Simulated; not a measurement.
All-electron atom: Db+ in [Rn] 5f14 6d2 7s2. Method: scalar-relativistic Kohn-Sham, PBE, spin-polarised, spherical densities, finite nucleus; open shells are filled with parallel spins first (spin-orbit coupling, left out, can overturn this in heavy ions); Fermi nuclear charge, rms radius 5.96 fm (estimated from 0.836 A^(1/3) + 0.57 fm); hard spherical wall at 20 bohr; computed with a radial shooting solver on a logarithmic mesh with Libxc functionals.

Normalised radial functions P(r) = r R(r), r in bohr:

r           5f up  5f down
0.00078    0.0000   0.0000
0.001271   0.0000   0.0000
0.002053   0.0000   0.0000
0.003345   0.0000   0.0000
0.005449   0.0000   0.0000
0.008877   0.0002   0.0002
0.01446    0.0013   0.0013
0.02337    0.0066   0.0066
0.03807    0.0307   0.0309
0.06202    0.1193   0.1197
0.101      0.3436   0.3448
0.1646     0.6132   0.6154
0.2681     0.3979   0.3992
0.4333    -0.5412  -0.5432
0.7059    -1.1556  -1.1593
1.15      -0.7915  -0.7908
1.873     -0.2691  -0.2632
3.052     -0.0442  -0.0420
4.932     -0.0026  -0.0024
8.034     0.0000  0.0000
13.09     0.0000  0.0000

5f up: eigenvalue -32.336 eV, 1 radial node at r = 0.338 bohr, <r> = 0.900 bohr, 90 % of the charge inside 1.40 bohr. 5f down: eigenvalue -32.125 eV, 1 radial node at r = 0.338 bohr, <r> = 0.895 bohr, 90 % of the charge inside 1.39 bohr.

The calculation behind this needed 0.49 s of wall time on one thread (processor not recorded).
